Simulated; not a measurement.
Reaction (isomerisation): `C=[N][AlH][SiH3]` → `[SiH3][CH]1[NH][AlH]1`

Isolated molecules relaxed with PBE0-D4/def2-TZVP; ΔE leaves out vibrations. CBS: MP2 limit from def2 TZ/QZ plus the TZ coupled-cluster correction, frozen cores. One conformer a species, not always the lowest.

```csv
species,CCSD(T)/CBS(def2) energy (Eh)
`C=[N][AlH][SiH3]`,-627.43666
`[SiH3][CH]1[NH][AlH]1`,-627.40419
```

(1) Work out ΔE.

Largest T1 diagnostic among the species: 0.015.

Answers

(1) ΔE = (-627.40419) − (-627.43666) = 0.03247 Eh = +85.2 kJ/mol.

From BLYP to BHLYP (50 % exact exchange), in def2-TZVPP and without D4, ΔE moves by −10.3 kJ/mol. At CCSD(T), def2-SVP lies +25.8 kJ/mol from the extrapolated value and def2-TZVPP +8.1 kJ/mol.

Wall times of runs on species here: PBE0-D4/def2-TZVP relaxation (2 runs), 27 s to 3.9 min each. They ran on 2 threads of Intel Xeon 6975P-C or Intel Xeon at 2.6 GHz. Shared hosts; development build.
